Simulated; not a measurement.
Cost and result up the ladder for Ag(IH)(SiH3) (C3H7AgN2Si) (14 atoms). The state is a singlet with charge 0. Geometry: PBE-D4/def2-SVP.

```xyz
14

Ag   -1.3645    0.5319    0.2328
C     0.6001   -0.2290   -0.1116
C     2.3700   -1.6527   -0.4244
C     2.8575   -0.3718   -0.4870
N     1.0079   -1.5267   -0.1975
N     1.7631    0.4577   -0.2943
Si   -3.5903    1.3885    0.6301
H     0.3553   -2.3053   -0.1003
H     2.8766   -2.6173   -0.5217
H     3.8731    0.0007   -0.6495
H     1.7952    1.4777   -0.2850
H    -4.7070    0.6135   -0.0492
H    -3.8216    2.8178    0.1690
H    -4.0155    1.4149    2.0885
```

The program on 4 threads of Arm Neoverse V1 on a shared host. Times are rough, and most runs start from the orbitals of an earlier one. r2SCAN0-D4/def2-TZVP serves as the yardstick here, not as an exact answer. Differences are given only for rows in sets of like size (and for xTB, whose basis is part of the method), since another set adds its own error. Binding counts from free atoms at the same level (Ag doublet, C triplet, N quartet, Si triplet, H doublet; other spins of the atoms weren't run), without zero-point energy or a counterpoise term.

In the def2 sets Ag takes a core potential; there is no spin–orbit coupling. B3LYP takes the VWN-RPA correlation. Correlated methods freeze 10 core orbitals; core or outer-core shells of Ag are correlated, in sets that lack core-valence functions. The rows differ in basis, and correlated rows in double-zeta sets carry the largest basis error. No other spin state of charge 0 was run. Another isomer (singlet) lies 0.06 eV lower at PBE-D4/def2-SVP; other spin states weren't run for this one.

Correlated methods converge slowly with the basis, most of all in double-zeta sets.

| level | functions | wall time |
| --- | --- | --- |
| PBE-D4/def2-SVP | 154 | 2 s |
| PBE0-D4/def2-SVP | 154 | 2.9 s |
| revPBE-D4/def2-TZVP | 274 | 3.4 s |
| PBE-D4/def2-TZVP (with forces) | 274 | 4.1 s |
| B3LYP-D4/def2-TZVP | 274 | 6 s |
| PBE0-D4/def2-TZVP | 274 | 6.5 s |
| MP2/def2-TZVP | 274 | 6.5 s |
| r2SCAN-D4/def2-TZVP | 274 | 7.5 s |
| r2SCAN0-D4/def2-TZVP | 274 | 9.5 s |
| CCSD(T)/def2-SVP | 154 | 77 s |

Task: Estimate what each level gives for the binding energy per atom (eV).

Result: 
| level | binding energy per atom (eV) | difference from r2SCAN0-D4/def2-TZVP (eV) | remarks |
| --- | --- | --- | --- |
| PBE-D4/def2-SVP | 4.04 | – | – |
| PBE0-D4/def2-SVP | 3.93 | – | – |
| revPBE-D4/def2-TZVP | 3.89 | 0.10 | – |
| PBE-D4/def2-TZVP (with forces) | 4.00 | 0.21 | – |
| B3LYP-D4/def2-TZVP | 3.86 | 0.08 | – |
| PBE0-D4/def2-TZVP | 3.89 | 0.10 | – |
| MP2/def2-TZVP | 3.78 | 0.00 | test for broken spin undecided |
| r2SCAN-D4/def2-TZVP | 3.87 | 0.09 | – |
| r2SCAN0-D4/def2-TZVP | 3.79 | 0.00 | – |
| CCSD(T)/def2-SVP | 3.66 | – | test for broken spin undecided |
